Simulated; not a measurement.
Reactions of C$_{2}$H$_{8}$BGa (`BC[CH2][GaH2]`).

Isolated molecules relaxed with PBE0-D4/def2-TZVP; ΔE leaves out vibrations. CCSD(T)/CBS adds triple-zeta CCSD(T) − MP2 to the extrapolated MP2 energy (def2 sets, frozen cores). This one scheme is used for every species, atoms too. For atomizations the MP2-based limit and the directly extrapolated one differ by several kJ/mol either way, and by 10 to 25 for some Ge, Se and Sn compounds, so smaller differences from it don't rank the levels. DFT in def2-TZVPP. Open shells (•) are unrestricted, without spin–orbit coupling. Spin–orbit coupling would lower the free atoms: a little for B, C; clearly for Ga. Bonds to Ga, Ge are less sure, by a few kJ/mol each and by 10 to 20 or more in all where they break to atoms, as the def2 sets lack core-valence functions. Scalar relativity is left out up to krypton. One conformer a species, not always the lowest. Close contacts that the SMILES don't draw, and that count in the energies: Ga···O 2.21 Å in `OC[CH2][GaH2]`.

| reaction | r2SCAN-D4 (eV) | B2PLYP (eV) |
| --- | --- | --- |
| `BC[CH2][GaH2]` + `[SiH3][GeH3]` → `B[CH2][GeH2][SiH3]` + `[CH3][GaH2]` | -0.63 | -0.64 |
| `BC[CH2][GaH2]` → B• + 2 C• + Ga• + 8 H• | 42.00 | 41.35 |
| `BC[CH2][GaH2]` + H₂O → `OC[CH2][GaH2]` + BH₃ | 0.65 | 0.57 |
| `BC[CH2][GaH2]` + H₂S → `BCCS` + `[GaH3]` | 0.38 | 0.32 |
| `BC[CH2][GaH2]` + `BN` → `BN[CH2][GaH2]` + `BC` | 0.32 | 0.26 |
| `BC[CH2][GaH2]` + NH₃ → `BCCN` + `[GaH3]` | 0.65 | 0.58 |
| `BC[CH2][GaH2]` → `C[BH][GaH][CH3]` | -0.47 | -0.48 |
| `BC[CH2][GaH2]` + `BF` → `FBC[CH2][GaH2]` + BH₃ | 0.00 | 0.00 |
| `BC[CH2][GaH2]` → `B[CH2][GaH2]` + `[CH2]` (triplet) | 3.77 | 3.87 |
| `BC[CH2][GaH2]` + H₂ → `BC` + `[CH3][GaH2]` | -0.78 | -0.90 |

(1) Give the CCSD(T)/CBS values in the same order. (Estimate.)

Largest T1 diagnostic: 0.014, for B•.

## Answers

(1) The calculation gave: -0.64, 41.76, 0.67, 0.42, 0.33, 0.71, -0.44, 0.00, 4.02, -0.76 eV.

Wall-clock times of runs on species here (2 to 13 atoms): PBE0-D4/def2-TZVPP single point (21 runs), 0.05 to 4.7 s each; r2SCAN-D4/def2-TZVPP single point (21 runs), 0.2 to 8 s each; PBE0-D4/def2-TZVP relaxation (21 runs), 0.15 to 68 s each; CCSD(T)/def2-TZVPP single point (21 runs), 0.1 s to 9.3 min each; PBE0-D4/def2-TZVP vibrational analysis (19 runs), 0.15 s to 3.6 min each. They ran on 2 to 4 threads of various AMD EPYC, Arm Neoverse and Intel Xeon processors (where recorded). Some hosts were shared with other jobs. The program was a development build.
